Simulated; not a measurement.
Problem. The mean radii <r> (bohr) of the occupied orbitals of an atom or ion are listed with their occupations. Method: non-relativistic Kohn-Sham, LB94 model potential, spin-polarised, spherical densities, point nucleus; computed with a radial shooting solver on a logarithmic mesh with Libxc functionals.

orbital  occ.      <r>
1s down     1  0.01718
1s up       1  0.01718
2s up       1  0.07199
2s down     1  0.07199
2p up       3  0.06072
2p down     3  0.06072
3s up       1   0.1798
3s down     1   0.1798
3p up       3   0.1707
3p down     3   0.1707
3d up       5   0.1481
3d down     5   0.1482
4s up       1   0.3873
4s down     1   0.3876
4p up       3   0.3875
4p down     3   0.3878
4d up       5   0.3853
4d down     5   0.3857
4f up       7   0.3756
4f down     7   0.3759
5s up       1   0.7873
5s down     1   0.7843
5p up       3   0.8167
5p down     3   0.8134
5d up       4   0.8862

Name the element and its charge. Open shells, if any, are filled with parallel spins first.

Solution. Z = 88, radium, charge +16: Ra16+ in [Xe] 4f14 5d4. The 1s radius gives Z: for a bare nucleus <r> = 1.5/Z, 0.01705 bohr for Z = 88, and screening makes it slightly larger (0.01718 here). The occupations add up to 72, and the charge is Z minus that.

Run time: the calculation behind this needed 0.43 s of wall time on one thread (processor not recorded).
